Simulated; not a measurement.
Reactions of H8SSi3 (`[SiH3][SiH2]S[SiH3]`).

Calculated with an electronic-structure code (gas phase, PBE0-D4/def2-TZVP geometries, no zero-point term in ΔE). CBS: MP2 limit from def2 TZ/QZ plus the TZ coupled-cluster correction, frozen cores. This one scheme is used for every species. DFT in def2-TZVPP. For Ga outer-core shells are correlated without core-valence functions, which leaves a few kJ/mol of doubt a bond. Scalar relativity is left out up to krypton. One conformer a species, not always the lowest. Close contacts that the SMILES don't draw, and that count in the energies: H···Al 1.98 Å in `[CH3][AlH][SiH2]S[SiH3]`.

```
                                                                             reaction  CCSD/CBS(def2) (kJ/mol)  ωB97M-V (kJ/mol)  CCSD(T)/CBS(def2) (kJ/mol)
   `[SiH3][SiH2]S[SiH3]` + `[CH3][AlH][BH]O` → `[CH3][AlH][SiH2]S[SiH3]` + `OB[SiH3]`                      -40               -46                         -43
                                `[SiH3][SiH2]S[SiH3]` + H–F → `F[SiH2]S[SiH3]` + SiH₄                     -138              -143                        -133
                                   `[SiH3][SiH2]S[SiH3]` → `[SiH3][SiH2]S` + `[SiH2]`                      294               294                         300
`[SiH3][SiH2]S[SiH3]` + `C[SiH](O)[GaH2]` → `O[SiH]([SiH3])[GaH2]` + `CS[SiH2][SiH3]`                      117               120                         115
                `[SiH3][SiH2]S[SiH3]` + `OC(O)=S` → `OC(=S)O[SiH3]` + `[SiH3][SiH2]S`                      -34               -31                         -32
                                `[SiH3][SiH2]S[SiH3]` + H₂S → `[SiH3]S[SiH2]S` + SiH₄                      -59               -63                         -59
  `[SiH3][SiH2]S[SiH3]` + `O[Si](F)(Cl)Cl` → `F[Si](Cl)(Cl)O[SiH3]` + `[SiH3][SiH2]S`                      -47               -41                         -42
       `[SiH3][SiH2]S[SiH3]` + `C=C[SiH](O)O` → `O[SiH2]S[SiH2][SiH3]` + `C=C[SiH2]O`                       20                20                          20
         `[SiH3][SiH2]S[SiH3]` + `F[BH][AlH2]` → `FB[SiH2][SiH3]` + `[AlH2][S][SiH3]`                      -88               -88                         -88
                `[SiH3][SiH2]S[SiH3]` + `COB(F)S` → `FB(S)O[SiH3]` + `C[SiH2]S[SiH3]`                     -188              -187                        -185
```

Largest T1 diagnostic: 0.016, for `OC(O)=S`.

Wall times of runs on species here (2 to 14 atoms): PBE0-D4/def2-TZVPP single point (27 runs), 0.15 to 7.5 s each on 2 to 4 threads; wB97M-V/def2-TZVPP single point (27 runs), 0.55 to 26 s each on 2 to 4 threads; PBE0-D4/def2-TZVP relaxation (27 runs), 0.6 s to 4.4 min each on 2 to 4 threads, plus one NVIDIA H100 GPU for one of the runs; PBE0-D4/def2-TZVP vibrational analysis (22 runs), 0.9 s to 8.5 min each on 2 to 4 threads. They ran on various AMD EPYC, Arm Neoverse and Intel Xeon processors (where recorded). Some hosts and some GPUs were shared with other jobs. The program was a development build.
